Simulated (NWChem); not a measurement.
```csv
,SMILES,formula,geometry optimised at
A,C(=O)(C)[SiH3],C2H6OSi,PBE0/def2-SVP
B,C([SiH3])([SiH3])=C,C2H8Si2,PBE0/def2-SVP
C,[NH2][Hf]([F])([F])[F],HfNH2F3,PBE0/def2-SVP
D,[SiH3]OB(O)O,BSiH5O3,PBE0/def2-SVP
```

Problem. Rank by dipole moment, lowest first, as NWChem gives it at PBE/def2-SVP; def2 core potentials past Kr. Flexible species stand in one conformer each, which need not be the lowest.

Solution. B (0.79 D), A (2.15 D), C (2.54 D), D (3.12 D)
